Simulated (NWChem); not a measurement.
```
      SMILES          formula  geometry optimised at
-  ---------  ---------------  ---------------------
A  [Si](O)Br  SiHOBr, singlet          PBE0/def2-SVP
B     [SiH]O   SiH2O, singlet          PBE0/def2-SVP
C       FCCl           CH2ClF          PBE0/def2-SVP
D      [InH]     InH, singlet          PBE0/def2-SVP
```

Question: Rank by static isotropic polarisability, lowest first, as NWChem gives it at B3LYP/def2-SVPD; def2 core potentials past Kr. Flexible species stand in one conformer each, which need not be the lowest.

Answer: C (30.4 bohr³), B (36.9 bohr³), D (50.6 bohr³), A (58.2 bohr³)
